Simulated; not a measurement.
`[SiH3][CH2][GaH2]` + `OCC(F)(F)F` → `FC(F)(F)C[O][GaH2]` + `C[SiH3]` at 400 K and 1 bar (ligand exchange at a Ga–C bond).

Program: an electronic-structure code. Geometries: PBE0-D4/def2-TZVP. ΔE: electronic, gas phase. CBS: MP2 limit from def2 TZ/QZ plus the TZ coupled-cluster correction, frozen cores. This one scheme is used for every species. For Ga outer-core shells are correlated without core-valence functions, which leaves a few kJ/mol of doubt a bond. Scalar relativity is left out up to krypton. Each species was taken in one conformer, which may not be the lowest.

| species | CCSD(T)/CBS energy (Eh) | H − E (kJ/mol) | S (J/(mol·K)) |
| --- | --- | --- | --- |
| `[SiH3][CH2][GaH2]` | -2255.26496 | 199.8 | 370.6 |
| `OCC(F)(F)F` | -452.45922 | 180.2 | 349.6 |
| `FC(F)(F)C[O][GaH2]` | -2377.01253 | 198.1 | 423.6 |
| `C[SiH3]` | -330.73916 | 180.9 | 277.1 |

H − E and S are ideal-gas, rigid-rotor, harmonic terms from PBE0-D4/def2-TZVP, for one conformer and one mirror image of each species. 1 Eh = 2625.50 kJ/mol, R = 8.31446 J/(mol·K).

Q: By hand: ΔE, ΔH, ΔS and ΔG.

A: ΔE = (-2377.01253) + (-330.73916) − (-2255.26496) − (-452.45922) = -0.02751 Eh = -72.2 kJ/mol. Δ(H − E) = 198.1 + 180.9 − 199.8 − 180.2 = -1.0, so ΔH = -73.2 kJ/mol. ΔS = 423.6 + 277.1 − 370.6 − 349.6 = -19.5 J/(mol·K). ΔG = -73.2 − 400 × (-19.5)/1000 = -65.4 kJ/mol.

Q: By hand: the equilibrium constant, and the temperature at which ΔG would vanish if ΔH and ΔS stayed fixed.

A: log₁₀ K = −ΔG/(RT ln 10) = 8.5. ΔG = 0 at ΔH/ΔS = 3754 K, far beyond where these terms or the molecules hold.

ΔH outweighs TΔS. A doubt of 5 kJ/mol in ΔE shifts log₁₀ K by 0.7 here. Other conformers and mirror images would add mixing entropy, several J/(mol·K) or more a flexible species. Modes under 60 cm⁻¹, often nearly free rotors, make the harmonic entropy too high. These are equilibria of isolated gas molecules and say nothing of rates. Largest T1 diagnostic: 0.014 (customary marks: 0.02 for closed shells, 0.045 for open ones).

Wall times of runs on species here (8 to 11 atoms): PBE0-D4/def2-TZVP relaxation (4 runs), 2.9 s to 2 min each; PBE0-D4/def2-TZVP vibrational analysis (4 runs), 18 s to 4.6 min each. They ran on 2 to 4 threads of various AMD EPYC and Arm Neoverse processors. The hosts were shared, so the times are rough. The program was a development build.
